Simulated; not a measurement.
C2H7FSi (`CC(F)[SiH3]`). Charge 0, multiplicity 1.

```xyz
11

C    -0.912   -0.929    0.570
C    -0.508    0.448    0.101
F    -0.532    1.327    1.194
Si    1.227    0.533   -0.672
H    -0.196   -1.325    1.294
H    -1.898   -0.899    1.040
H    -0.959   -1.616   -0.278
H    -1.247    0.828   -0.616
H     1.251   -0.328   -1.886
H     2.227    0.031    0.306
H     1.548    1.931   -1.053
```

(1) List the harmonic frequencies (cm⁻¹, unscaled) at PBE0-D4/def2-TZVP. (An estimate is asked.)

(2) Is this a minimum?

(3) Give the ideal-gas thermochemistry at 298.15 K and 1 bar (rigid rotor, harmonic oscillator; point group C1, symmetry number 1).

(4) Rotational constants (cm⁻¹)?

Results:

(1) The program gave: 132, 206, 228, 280, 397, 571, 623, 715, 897, 919, 938, 942, 1004, 1087, 1142, 1283, 1338, 1399, 1471, 1493, 2220, 2234, 2243, 3037, 3048, 3126, 3130.

(2) Yes, all 27 modes are real.

(3) Zero-point energy 215.9 kJ/mol; H(298) − E = 234.4 kJ/mol; entropy 317.9 J/(mol·K), of which translation 163.2, rotation 106.9, vibration 47.7; G(298) − E = 139.6 kJ/mol.

(4) 0.2699, 0.1379, 0.1014.

Wall-clock times of runs on this molecule (11 atoms): PBE0-D4/def2-TZVP relaxation, 29 s; PBE0-D4/def2-TZVP vibrational analysis, 3.2 min. They ran on 2 threads of Arm Neoverse V1. The hosts were shared, and the program was a development build.
